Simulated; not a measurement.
Effect of the nuclear size on neutral bohrium, [Rn] 5f14 6d5 7s2. All-electron calculation, Dirac Kohn-Sham, BLYP, spin-unpolarised, spherical densities, finite nucleus; open shells fill j = l - 1/2 first; Fermi nuclear charge, rms radius 5.97 fm. Program: a radial shooting solver on a logarithmic mesh with Libxc functionals. The rms radius is varied about that value; shifts are against it.

rms radius (fm)  total energy shift (eV)  density at nucleus (e/bohr^3)  1s1/2 shift (meV)  2s1/2 shift (meV)  6s1/2 shift (meV)  6p1/2 shift (meV)  7s1/2 shift (meV)  6d5/2 shift (meV)  7p1/2 (empty) shift (meV)
5.1311                              -427                      2.544e+07            -156000             -31300               -132              -10.5              -11.2               5.34                       1.13
5.4058                              -289                      2.437e+07            -106000             -21200              -89.4              -7.14              -7.56               3.61                      0.766
5.9733                                 0                      2.245e+07              0.000              0.000              0.000              0.000              0.000              0.000                      0.000
6.4153                               229                      2.117e+07              83600              16700               70.7               5.69               5.97              -2.86                     -0.604
7.2038                               644                      1.924e+07             235000              47000                199               16.1               16.8              -8.05                      -1.70

Slopes of the eigenvalues against <r^2> in GHz/fm^2, as finite differences over the two radii next to the reference (eigenvalue slopes, not the field-shift constants of lines): 1s1/2 3830000, 2s1/2 768000, 6s1/2 3240, 6p1/2 260, 7s1/2 274, 6d5/2 -131, 7p1/2 (empty) -27.8.

Timing: 5 timed runs behind this took 0.5 to 0.51 s of wall time each (median 0.5 s), on one thread (processor not recorded).
